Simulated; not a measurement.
Results of a calculation; reference values are marked as such.
Kinetic energies: the exact non-interacting value of the Kohn-Sham orbitals and orbital-free approximations, in hartree. Species: Cu [Ar] 3d10 4s1; Ar [Ar]; Bh7+ [Rn] 5f14; Sr [Kr] 5s2. Level of theory: non-relativistic Kohn-Sham, PBE, spin-polarised, spherical densities, point nucleus (a radial shooting solver on a logarithmic mesh with Libxc functionals). Every spin shell is full or empty, so the densities are truly spherical. Functionals are evaluated on that one density, not self-consistently.

functional           Cu       Ar     Bh7+       Sr
exact           1639.11  526.733  36723.1  3131.29
Thomas-Fermi     1533.3   489.61    35184   2950.9
von Weizsacker   818.53   307.82    11789   1425.5
TF + vW          2351.9   797.43    46973   4376.4
TF + vW/9        1624.3   523.81    36494   3109.3
revAPBEK         1642.3   529.99    36787   3141.9
Perdew 92        1624.4   523.88    36496   3109.6
LKT              2026.6   680.11    41969   3799.4
PG1              1946.1   650.37    40802   3658.6
DePristo-Kress   1635.5   527.20    36652   3129.3
Ernzerhof        1630.7   526.78    36560   3119.6

Cost: 4 timed runs behind this needed 0.17 to 0.41 s of wall time each, on one thread (processor not recorded).
